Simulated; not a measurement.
The numbers below are computed, except where a source is named.
The xenon ion Xe15+, 39 electrons, occupied as [Ar] 3d10 4s1.5 4p6 4d3.5 (fractional occupations, a model configuration).

Level of theory: scalar-relativistic Kohn-Sham, PBEsol, spin-polarised, spherical densities, finite nucleus; open shells are filled with parallel spins first (spin-orbit coupling, left out, can overturn this in heavy ions); Fermi nuclear charge, rms radius 4.7859 fm (a radial shooting solver on a logarithmic mesh with Libxc functionals).

Energy parts (eV):
part                       energy
total                 -200250.031
kinetic                210678.654
electron-nucleus      -471183.717
Hartree                 64915.528
exchange-correlation    -4660.496

Orbitals (lengths in bohr, moments of r in powers of bohr; r(90%) holds 90 % of the orbital's charge):
| orbital | occ. | eigenvalue (eV) | <r> | <1/r> | <r^4> | r(90%) |
|---|---|---|---|---|---|---|
| 1s up | 1 | -34708.03 | 0.02667 | 58.08 | 2.437e-06 | 0.0480 |
| 1s down | 1 | -34707.74 | 0.02667 | 58.08 | 2.437e-06 | 0.0480 |
| 2s up | 1 | -5700.787 | 0.1146 | 13.33 | 0.0004117 | 0.177 |
| 2s down | 1 | -5698.830 | 0.1146 | 13.33 | 0.0004117 | 0.177 |
| 2p up | 3 | -5152.985 | 0.1003 | 12.73 | 0.0002981 | 0.163 |
| 2p down | 3 | -5151.412 | 0.1003 | 12.73 | 0.0002980 | 0.163 |
| 3s up | 1 | -1434.453 | 0.3054 | 4.811 | 0.01719 | 0.448 |
| 3s down | 1 | -1433.206 | 0.3052 | 4.812 | 0.01712 | 0.448 |
| 3p up | 3 | -1257.563 | 0.3030 | 4.575 | 0.01791 | 0.454 |
| 3p down | 3 | -1256.193 | 0.3028 | 4.577 | 0.01781 | 0.453 |
| 3d up | 5 | -996.7413 | 0.2786 | 4.340 | 0.01516 | 0.437 |
| 3d down | 5 | -994.8911 | 0.2785 | 4.340 | 0.01507 | 0.436 |
| 4s up | 1 | -510.1473 | 0.6780 | 2.078 | 0.3767 | 0.965 |
| 4s down | 0.5 | -503.3603 | 0.6781 | 2.079 | 0.3783 | 0.966 |
| 4p up | 3 | -450.0864 | 0.7070 | 1.950 | 0.4576 | 1.02 |
| 4p down | 3 | -443.3473 | 0.7077 | 1.948 | 0.4616 | 1.02 |
| 4d up | 3.5 | -361.0334 | 0.7476 | 1.764 | 0.6106 | 1.10 |
| 4d down | 0 | -354.4685 | 0.7497 | 1.760 | 0.6218 | 1.10 |
| 5s up | 0 | -250.1221 | 1.278 | 1.087 | 4.470 | 1.78 |
| 5s down | 0 | -246.9970 | 1.287 | 1.077 | 4.582 | 1.79 |
| 5p up | 0 | -226.5044 | 1.349 | 1.022 | 5.605 | 1.88 |
| 5p down | 0 | -223.6510 | 1.358 | 1.014 | 5.751 | 1.90 |

The highest occupied level is 4d up at -361.03 eV. The density falls to 0.001 e/bohr^3 at r = 1.80 bohr. The spin density at the nucleus is 352.4 e/bohr^3 (1s 0.9, 2s -4.0, 3s -0.6, 4s 356.1).

Time and hardware: the run behind this took 0.19 s on one thread (processor not recorded).
